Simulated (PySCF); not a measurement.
# ³¹P chemical shifts

- geometry from GFN2-xTB
- NMR shieldings at PBE0/pcSseg-1/GIAO
- program: PySCF
- no solvent, one conformer, fast rotation and ring inversion assumed for equivalent nuclei, relativity neglected

Shieldings were converted by a linear fit to measured shifts: ³¹P: δ = 270.09 − 0.828σ (rms 18.1 ppm, 64 shifts vs H3PO4, solution or neat liquid). Occasional misses reach two or three times the rms, and more in compound classes unlike the fitted ones.

Problem. Give the ³¹P shifts of `O=[P@@](O)(c1ccco1)C(F)(F)F`, `C=Cc1ncccp1`, `C#CP1C=CCC=C1`, `C/C=C/P1CC(F)C1`.

Solution. 
```tsv
compound	environment	δ (ppm)
O=[P@@](O)(c1ccco1)C(F)(F)F	phosphorus bonded to 2 C, 2 O	2.6
C=Cc1ncccp1	phosphorus bonded to 2 C, in a 6-membered ring	187.4
C#CP1C=CCC=C1	phosphorus bonded to 3 C, in a 6-membered ring	-77.1
C/C=C/P1CC(F)C1	phosphorus bonded to 3 C, in a 4-membered ring	-63.6
```

Problem. Order these by ³¹P shift, lowest first.
A. CCO[P@](=O)(OC)O[SiH3]
B. C=Cc1cccpc1
C. CC(C)=PN1CCCC1
D. CCN(C)P1CC=CC1
E. N=[P@]12CCC[C@H]1CCC2
F. C=Pc1cccnc1

Solution. A (-2.8 ppm, phosphorus bonded to 4 O), D (18.4 ppm, phosphorus bonded to 2 C, N, in a 5-membered ring), E (47.4 ppm, phosphorus bonded to 3 C, N, in a 5-membered ring), B (197.6 ppm, phosphorus bonded to 2 C, in a 6-membered ring), C (250.7 ppm, phosphorus bonded to C, N), F (271.5 ppm, phosphorus bonded to 2 C).

Time and hardware: 10 timed runs behind this (PBE0/pcSseg-1 NMR shielding; inputs of 14 to 23 atoms) needed 22 s to 2.6 min of wall time each (median 56 s), on one thread of various Arm Neoverse processors (where recorded). Some hosts were shared with other jobs, which can slow a run.
